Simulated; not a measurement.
The numbers below are computed, except where a source is named.
Species: the astatine ion At2+. Configuration: [Xe] 4f14 5d10 6p3 7s2 (not the ground configuration). Level of theory: Dirac Kohn-Sham, LDA (Slater exchange, Perdew-Wang correlation), spin-unpolarised, spherical densities, point nucleus; open shells fill j = l - 1/2 first (a radial shooting solver on a logarithmic mesh with Libxc functionals).

Radial electron density D(r) = 4 pi r^2 rho(r):

```
   r/bohr * D(r) (the largest magnitude, 161, reaches the edge; | marks zero)
0.0008041 |   *
 0.001107 |     *
 0.001513 |        *
 0.002083 |             *
 0.002846 |                   *
  0.00392 |                          *
 0.005355 |                                  *
 0.007374 |                                        *
  0.01007 |                                          *
  0.01387 |                                        *
  0.01895 |                                     *
   0.0261 |                                        *
  0.03566 |                                                 *
  0.04871 |                                                      *
  0.06709 |                                               *
  0.09165 |                                            *
   0.1262 |                                                   *
   0.1724 |                                          *
   0.2375 |                              *
   0.3244 |                                   *
   0.4467 |                         *
   0.6103 |            *
   0.8405 |        *
    1.148 |     *
    1.581 | *
     2.16 |*
    2.951 *
    4.064 *
    5.552 *
    7.646 *
    10.45 *
```

D(r) has 4 maxima, at r = 0.0102, 0.0472, 0.130, 0.332 bohr, and minima at 0.0202, 0.0833, 0.237 bohr, inside which lie 2.04, 10.96, 30.20 electrons.

The calculation behind this took 0.27 s on one thread of Arm Neoverse N1. The host was shared with other jobs, which can slow a run.
